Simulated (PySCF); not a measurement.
The same groups moved round the core (silole methyl+methyl+methyl+methyl). All species are isolated molecules in the gas phase. Strings in code marks are SMILES. All members: neutral, multiplicity 1. Level: PBE-D3(BJ)/def2-TZVP // B3LYP-D3(BJ)/def2-SVP (PySCF). Delta-SCF ions had no search for a lower state.  The removal energy is E(N − 1 electrons) − E(N electrons) at the parent's geometry; ε(HOMO) is measured against the vacuum level.

```csv
species,−ε(HOMO) (eV),vertical ionisation energy (Delta-SCF) (eV)
`CC1=C(C)C(C)=C(C)[SiH2]1`,4.94,7.44
`CC1=CC(C)=C(C)[Si@@H]1C`,4.97,7.50
`CC1=CC=C(C)[Si]1(C)C`,4.99,7.57
`CC1=C[Si@@H](C)C(C)=C1C`,5.06,7.61
`CC1=C(C)[Si](C)(C)C=C1`,5.09,7.68
`CC1=C[Si](C)(C)C(C)=C1`,5.12,withheld
`CC1=C[Si](C)(C)C=C1C`,5.20,7.81
```

Fit vertical ionisation energy (Delta-SCF) = a + b·x to the 6 complete rows by least squares, with x = −ε(HOMO) in eV. Give a, b and the rms residual, and predict the withheld value.

Means of the 6 rows: x̄ = 5.0417, ȳ = 7.6017 eV. Σ(x − x̄)² = 0.045883 and Σ(x − x̄)(y − ȳ) = 0.062283, so b = 1.357 and a = ȳ − b·x̄ = 0.760 eV. The rms residual is 0.021 eV. At x = 5.12 the line gives 7.71 eV. The run for `CC1=C[Si](C)(C)C(C)=C1` gave 7.71 eV, so the line is off by 0.00 eV, within twice the rms residual.

Codes: PySCF.
